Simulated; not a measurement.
Reactions of CH₈Ge₂O₂, SMILES `[CH3][Ge]([OH])([OH])[GeH3]`.

Gas-phase electronic energies from the program, PBE0-D4/def2-TZVP geometries. CCSD(T)/CBS is the MP2 limit (def2-TZVPP, def2-QZVPP) plus CCSD(T) − MP2 in def2-TZVPP, frozen cores. This one scheme is used for every species, atoms too. Open shells (•) are unrestricted, without spin–orbit coupling. Spin–orbit coupling would lower the free atoms: a little for C, O; clearly for Ge. For Ge outer-core shells are correlated without core-valence functions, so the limit isn't a true one: a few kJ/mol of doubt a bond, and 10 to 20 or more in all where bonds break to atoms. Scalar relativity is left out up to krypton. One conformer a species, not always the lowest.

(1) Order these by ΔE at CCSD(T)/CBS, lowest first. (Best estimate.)
A. `[CH3][Ge]([OH])([OH])[GeH3]` → C• + 2 Ge• + 8 H• + 2 O•
B. `[CH3][Ge]([OH])([OH])[GeH3]` → `[OH][GeH2][CH2][GeH2][OH]`
C. `[CH3][Ge]([OH])([OH])[GeH3]` + SiH₄ → `[OH][Ge]([OH])([SiH3])[GeH3]` + CH₄
D. `[CH3][Ge]([OH])([OH])[GeH3]` → `[CH2]` (triplet) + `[OH][GeH]([OH])[GeH3]`
E. `[CH3][Ge]([OH])([OH])[GeH3]` → `[GeH3]`• + `[CH3][Ge]([OH])[OH]`•
F. `[CH3][Ge]([OH])([OH])[GeH3]` + CH₃OH → `C[O][Ge]([CH3])([OH])[OH]` + GeH₄
G. `[CH3][Ge]([OH])([OH])[GeH3]` + `CC(=N)O` → `C/N=C(\C)O` + `[OH][GeH]([OH])[GeH3]`
H. `[CH3][Ge]([OH])([OH])[GeH3]` → `[OH][GeH3]` + `[CH3][Ge][OH]`

Largest T1 diagnostic: 0.014, for `[CH3][Ge][OH]`.

Results:

(1) F (-29.7 kJ/mol), C (-16.2 kJ/mol), B (+42.2 kJ/mol), G (+81.5 kJ/mol), H (+154.1 kJ/mol), E (+310.3 kJ/mol), D (+483.6 kJ/mol), A (+4383.2 kJ/mol).

Wall-clock times of runs on species here (3 to 14 atoms): PBE0-D4/def2-TZVPP single point (16 runs), 0.25 to 14 s each on 2 to 4 threads, plus one NVIDIA H100 GPU for 4 of the runs; PBE0-D4/def2-TZVP relaxation (16 runs), 0.85 s to 1.7 min each on 2 to 4 threads, plus one NVIDIA H100 GPU for 5 of the runs. They ran on various AMD EPYC, Arm Neoverse and Intel Xeon processors (where recorded). Some hosts and some GPUs were shared, and the program was a development build.
